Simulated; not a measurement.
A geometry optimisation was started from the structure below. Ge3H6, drawn as [GeH3][Ge][GeH3].

```xyz
9

Ge     0.0730     0.3996    -1.3753
Ge    -1.9325     0.2492    -0.0782
Ge     1.9371    -0.2235    -0.0102
H     -3.1470     0.6510    -0.9534
H     -1.8294     1.2040     1.1385
H     -2.1113    -1.2066     0.4230
H      3.2422    -0.1295    -0.8412
H      2.0249     0.7332     1.2062
H      1.7430    -1.6775     0.4907
```
Charge 0, spin multiplicity 1.

Question: Where does a relaxation with PBE0/def2-TZVP, restricted take it?

Answer: After 8 energy evaluations the energy has fallen by 6.04 kcal/mol and the intended bonds are there. The end point (C2v): saddle of order 2, 85i, 46i cm⁻¹. The lowest imaginary mode moves mainly H5, H8, H9, H6, H7. The symmetry of the start probably held the run here.
Pushed off the saddle, the structure relaxes by a further 0.42 kcal/mol and now the bonds are those of the previous point (now against before: another conformation, Ge–Ge–Ge–H torsions 31/87/157° against 60/180°). The end point (C2): minimum.

Final geometry:
Bond lengths (Å): Ge1–Ge2 2.492, Ge1–Ge3 2.492, Ge2–H4 1.542, Ge2–H5 1.543, Ge2–H6 1.548, Ge3–H7 1.542, Ge3–H8 1.548, Ge3–H9 1.543; angles (°): Ge2–Ge1–Ge3 90.3, Ge1–Ge2–H4 113.6, Ge1–Ge2–H5 116.2, Ge1–Ge2–H6 103.9, H4–Ge2–H5 108.2, H4–Ge2–H6 107.1, H5–Ge2–H6 107.1, Ge1–Ge3–H7 113.6, Ge1–Ge3–H8 103.9, Ge1–Ge3–H9 116.2, H7–Ge3–H8 107.1, H7–Ge3–H9 108.2, H8–Ge3–H9 107.1.

Another start of this set ends 10.7 kcal/mol lower at this level ([GeH2]1[GeH2][GeH2]1; D3h). Bonds are judged by distance (1.2 times the sum of covalent radii, 1.32 for bridging hydrogen, 1.5 where pieces are held stiffly; atoms across a flat four-ring of two O, N, S or halogen bridges, and doubly bridged s-block atoms, are not joined).
